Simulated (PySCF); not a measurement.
Telling isomers of C₇H₇F apart by NMR

[PySCF 2.14: shieldings: GIAO PBE0/pcSseg-1; geometry: GFN2-xTB; non-relativistic; gas phase; one averaged value for each set of equivalent atoms; one computed conformer]

Chemical shifts δ = σref − σ; TMS for 1H, 13C, all at this level. Splittings of carbon signals by F and P are missing where no couplings were computed. Where no couplings were computed, multiplicities follow the n + 1 count of equivalent neighbours, and m marks all less simple cases (inequivalent or close neighbours, rings, F or P nearby). Shifts are as computed. Against solution values, carbons near 30 ppm lie about +3 ppm off and those near 130 ppm about +5 ppm. Of 1211 compounds with measured shifts, 218 miss one by over three times the rms of a fit or turn the order of signals round; such compounds aren't used in these exercises.

(1) Tabulate the signals of `C=CC1=CC=C[C@@H]1F`, `Cc1cccc(F)c1` and their relative energies.

(2) What is the quickest way to tell C=CC1=CC=C[C@@H]1F from Cc1cccc(F)c1?

Results:

(1) 
| SMILES | carbon types | δC | δH | E rel. (kcal/mol) |
| --- | --- | --- | --- | --- |
| C=CC1=CC=C[C@@H]1F | 1×C 5×CH 1×CH2 | 156.6, 143.2, 140.9, 138.1, 137.5, 124.2, 98.9 | 6.83 (m, 1H), 6.63 (m, 1H), 6.51 (m, 1H), 6.26 (m, 1H), 6.01 (m, 1H), 5.80 (m, 1H), 5.59 (m, 1H) | 45.1 |
| Cc1cccc(F)c1 | 2×C 4×CH 1×CH3 | 173.2, 146.3, 135.5, 129.3, 121.4, 118.0, 24.1 | 7.54 (m, 1H), 7.21 (d, 1H), 7.18 (m, 1H), 7.14 (m, 1H), 2.51 (s, 3H) | 0.0 |

Energies are electronic energies at PBE0/pcSseg-1 on these geometries, without zero-point or thermal terms, each for the one conformer computed, which needn't be the lowest.

(2) Both give the same number of carbon signals, but DEPT or the intensities differ. The first has a terminal =CH2 carbon at 124.2 ppm, the second a methyl carbon on an aromatic ring (CH3) at 24.1 ppm. Their most deshielded carbons lie at 156.6 and 173.2 ppm. In the proton spectra the most deshielded non-exchanging signals are 6.83 (m, 1H) and 7.54 (m, 1H).

Time and hardware: of two timed runs behind this (PBE0/pcSseg-1 NMR shielding; inputs of 15 atoms), the shorter needed 19 s of wall time and the longer 43 s, on one thread of Arm Neoverse N1 (where recorded). Some hosts were shared with other jobs, which can slow a run.
